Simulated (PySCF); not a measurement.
Geometry:
| atom | x (Å) | y (Å) | z (Å) |
| --- | --- | --- | --- |
| C1 | 2.738 | -0.196 | -0.107 |
| O2 | 1.600 | 0.602 | -0.038 |
| C3 | 0.431 | -0.067 | 0.371 |
| C4 | -0.580 | 0.984 | 0.726 |
| C5 | -1.885 | 0.879 | 0.460 |
| C6 | -2.494 | -0.309 | -0.223 |
| C7 | -1.523 | -1.483 | -0.303 |
| C8 | -0.123 | -1.020 | -0.686 |
| H9 | 3.597 | 0.463 | -0.298 |
| H10 | 2.919 | -0.740 | 0.843 |
| H11 | 2.695 | -0.945 | -0.921 |
| H12 | 0.665 | -0.655 | 1.289 |
| H13 | -0.177 | 1.872 | 1.223 |
| H14 | -2.555 | 1.700 | 0.739 |
| H15 | -2.817 | -0.008 | -1.239 |
| H16 | -3.421 | -0.607 | 0.296 |
| H17 | -1.479 | -1.983 | 0.680 |
| H18 | -1.890 | -2.237 | -1.017 |
| H19 | 0.545 | -1.884 | -0.820 |
| H20 | -0.147 | -0.473 | -1.644 |

Theory: NMR shieldings at PBE0/pcSseg-1/GIAO, PBE0-D3(BJ)/def2-SVP geometry, in PySCF 2.14.0 with density-fitted response routines (no solvent, one conformer, no relativistic terms, rapidly exchanging positions averaged).

Scale: 13C, 1H vs TMS; 17O vs H2O (reference shieldings calculated alike).

```json
{"atoms": "H17", "nucleus": "1H", "count": "1", "δ (ppm)": "?"}
{"atoms": "H12", "nucleus": "1H", "count": "1", "δ (ppm)": "3.58"}
{"atoms": "H13", "nucleus": "1H", "count": "1", "δ (ppm)": "5.89"}
{"atoms": "H14", "nucleus": "1H", "count": "1", "δ (ppm)": "5.81"}
{"atoms": "H9/H10/H11", "nucleus": "1H", "count": "3", "δ (ppm)": "3.31"}
{"atoms": "C4", "nucleus": "13C", "count": "1", "δ (ppm)": "?"}
{"atoms": "C3", "nucleus": "13C", "count": "1", "δ (ppm)": "77.7"}
{"atoms": "H15", "nucleus": "1H", "count": "1", "δ (ppm)": "?"}
{"atoms": "H20", "nucleus": "1H", "count": "1", "δ (ppm)": "?"}
{"atoms": "H18", "nucleus": "1H", "count": "1", "δ (ppm)": "1.62"}
{"atoms": "C6", "nucleus": "13C", "count": "1", "δ (ppm)": "28.0"}
{"atoms": "C1", "nucleus": "13C", "count": "1", "δ (ppm)": "56.4"}
{"atoms": "C7", "nucleus": "13C", "count": "1", "δ (ppm)": "?"}
{"atoms": "H16", "nucleus": "1H", "count": "1", "δ (ppm)": "1.87"}
{"atoms": "H19", "nucleus": "1H", "count": "1", "δ (ppm)": "?"}
{"atoms": "C5", "nucleus": "13C", "count": "1", "δ (ppm)": "135.6"}
{"atoms": "O2", "nucleus": "17O", "count": "1", "δ (ppm)": "42.3"}
{"atoms": "C8", "nucleus": "13C", "count": "1", "δ (ppm)": "28.4"}
```

Q: Complete the table.

A: 
- C4: 141.2 ppm, alkene CH; as expected for a trigonal carbon in a double bond
- C7: 22.7 ppm, sp3 CH2 in a ring; saturated and bonded to C and H only
- H15: 2.07 ppm, hydrogen on an allylic sp3 CH2; allylic position
- H19: 2.05 ppm, hydrogen on an sp3 CH2 in a ring
- H17: 1.40 ppm, hydrogen on an sp3 CH2 in a ring
- H20: 1.02 ppm, hydrogen on an sp3 CH2 in a ring

Shifts are as computed. Against solution values, carbons near 30 ppm lie about +2 ppm off and those near 130 ppm about +5 ppm. Of 1211 compounds with measured shifts, 218 miss one by over three times the rms of a fit or turn the order of signals round; such compounds aren't used in these exercises. Experimental scales use liquid or dissolved standards, which lie at an offset from isolated H2O (liquid H2O: subtract about 36 ppm).

The PBE0/pcSseg-1 NMR shielding run behind this (20 atoms in its input) took 37 s of wall time on one thread (processor not recorded).
